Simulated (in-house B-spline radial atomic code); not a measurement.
Successive ionisation energies of plutonium; each step leads to the configuration of the next row (after the last: [Kr] 4d10 4f14 5s2 5p3). NIST's values go from ground level to ground level; the uncertainty of those that are theory runs from under 0.1 % in few-electron ions to several per cent in heavy many-electron ones. Computed with an all-electron radial atomic-structure program (B-spline basis): non-relativistic Hartree-Fock, average of the configuration, point nuclei.

This level leaves out relativity, spin-orbit splitting included, which matters for heavy ions.

```tsv
ion	configuration	ionisation energy (eV)	tabulated value (eV)	computed minus tabulated (eV)	highest orbital	largest mean radius (bohr)
Pu23+	[Xe] 4f14 5d3	600.8	605	-4.2	5d	0.74488
Pu24+	[Xe] 4f14 5d2	631.5	637	-5.5	5d	0.73832
Pu25+	[Xe] 4f14 5d1	662.7	668	-5.3	5d	0.73193
Pu26+	[Xe] 4f14	797.2	820	-22.8	5p	0.69402
Pu27+	[Kr] 4d10 4f14 5s2 5p5	829.9	850	-20.1	5p	0.68905
Pu28+	[Kr] 4d10 4f14 5s2 5p4	862.9	890	-27.1	5p	0.68457
```

Run times: 7 timed runs behind this needed 0.07 to 0.12 s of wall time each (median 0.1 s), on one thread (processor not recorded).
